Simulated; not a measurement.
`CBOCC` and `CC[O][AlH2]` differ in one atom or group.

PBE0-D4/def2-TZVP geometries, multiplicity 1. Each molecule was computed in one conformer, which needn't be the lowest.

| property | `CBOCC` |
| --- | --- |
| LUMO energy (PBE/def2-TZVPP) / eV | -0.74 |
| HOMO energy (PBE/def2-TZVPP) / eV | -6.85 |
| HOMO energy (ωB97M-V/def2-TZVPP) / eV | -10.67 |
| LUMO energy (B3LYP/def2-TZVPP) / eV | 0.01 |
| HOMO–LUMO gap (B3LYP/def2-TZVPP) / eV | 8.12 |
| size of the dipole moment (PBE/def2-TZVPP) / D | 1.12 |

Problem. What does the change do to each property? (Estimate.)

Solution. Computed: 
```csv
property,`CC[O][AlH2]`,shift
LUMO energy (PBE/def2-TZVPP) / eV,-1.72,-0.98
HOMO energy (PBE/def2-TZVPP) / eV,-6.57,0.28
HOMO energy (ωB97M-V/def2-TZVPP) / eV,-10.35,0.32
LUMO energy (B3LYP/def2-TZVPP) / eV,-1.18,-1.19
HOMO–LUMO gap (B3LYP/def2-TZVPP) / eV,6.64,-1.48
size of the dipole moment (PBE/def2-TZVPP) / D,0.93,-0.19
```

With PBE0 the HOMO rises by 0.29 eV and the LUMO falls by 1.22 eV, so the gap narrows by about 1.51 eV. PBE moves the HOMO by 0.28 eV and ωB97M-V by 0.32 eV. The zero-point energy changes by -96.5 kJ/mol with -9 modes. Dipoles are sizes alone; their direction can turn.

B3LYP here is the variant with VWN-RPA as its local correlation; programs differ in this.

Positive LUMOs are unbound, so they and the gaps depend on the basis.

Wall times of runs on species here (11 to 14 atoms): PBE0-D4/def2-TZVPP single point (2 runs), 3.9 to 4.7 s each; B97M-V/def2-TZVPP single point (2 runs), 15 to 16 s each; wB97M-V/def2-TZVPP single point (2 runs), 19 s each; PBE0-D4/def2-TZVP relaxation (2 runs), 38 to 45 s each; PBE0-D4/def2-TZVP vibrational analysis (2 runs), 3.3 to 5 min each. They ran on 2 to 4 threads (processor not recorded). The program was a development build.
